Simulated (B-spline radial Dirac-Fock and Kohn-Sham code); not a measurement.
**Magnetic form factor of the 5d shell of Es³⁰⁺**

System: einsteinium as Es³⁰⁺, configuration 1s2 2s2 2p6 3s2 3p6 3d10 4s2 4p6 4d10 4f14 5s2 5p6 5d1.

Method: configuration-average Dirac-Fock orbitals. Computed with a radial atomic solver. ⟨j_K⟩ is the integral of the 5d radial density with the spherical Bessel function j_K(4πsr), s = sin θ/λ.

```
s (Å⁻¹)     ⟨j0⟩    ⟨j2⟩    ⟨j4⟩
      0   1.0000  0.0000  0.0000
   0.09   0.9719  0.0112  0.0000
   0.11   0.9583  0.0166  0.0001
   0.13   0.9421  0.0229  0.0002
   0.16   0.9134  0.0341  0.0004
    0.2   0.8675  0.0517  0.0010
   0.24   0.8139  0.0717  0.0020
   0.29   0.7384  0.0991  0.0040
   0.35   0.6390  0.1332  0.0079
   0.42   0.5177  0.1714  0.0151
   0.52   0.3493  0.2155  0.0304
   0.63   0.1904  0.2418  0.0532
   0.76   0.0574  0.2380  0.0842
   0.92  -0.0205  0.1908  0.1179
   1.12  -0.0217  0.1039  0.1362
   1.36   0.0267  0.0207  0.1164
```

Radial moments of the shell: ⟨r²⟩ = 0.4763, ⟨r⁴⟩ = 0.3136, ⟨r⁶⟩ = 0.2608 in powers of bohr.
